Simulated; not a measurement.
Consider the ligand exchange at the Al–C bond: `C=[CH][Al]([Cl])[Cl]` + NH₃ → `[NH2][Al]([Cl])[Cl]` + `C=C`.

Program: an electronic-structure code. Geometries: PBE0-D4/def2-TZVP. ΔE: electronic, gas phase. CBS: MP2 limit from def2 TZ/QZ plus the TZ coupled-cluster correction, frozen cores. This one scheme is used for every species. Functionals use def2-TZVPP. HSE06 is defined as in plane-wave codes. One conformer a species, not always the lowest.

| level | ΔE (kJ/mol) |
| --- | --- |
| r2SCANh-D4 | -80.7 |
| HSE06 | -76.6 |
| RPA@PBE/def2-TZVPP | -76.3 |
| SCS-MP2/def2-TZVPP | -82.0 |

Q: What does CCSD(T)/CBS give? (An estimate is asked.)

A: Computed: -79.8 kJ/mol. The listed levels differ from it by -0.9, 3.2, 3.5, -2.2 kJ/mol.

Largest T1 diagnostic among the species: 0.011.

From BLYP to BHLYP (50 % exact exchange), in def2-TZVPP and without D4, ΔE moves by −5.4 kJ/mol. Leaving LDA and LC-ωPBE aside and taking each functional with its dispersion term where it has one, the values, not all of them listed here, spread over 13.2 kJ/mol, from CAM-B3LYP-D4 to revPBE-D4.

CCSD(T)/CBS has its own doubt, a few kJ/mol and more with outer-core shells, so smaller differences from it don't rank the levels.

Wall-clock times of runs on species here (4 to 8 atoms): LC-wPBE/def2-TZVPP single point (2 runs), 0.65 to 0.75 s each; PBE0-D4/def2-TZVP vibrational analysis (4 runs), 7.5 s to 4.3 min each. They ran on 2 threads of AMD EPYC 7R13 (where recorded). Some hosts were shared, so the times are rough. The program was a development build.
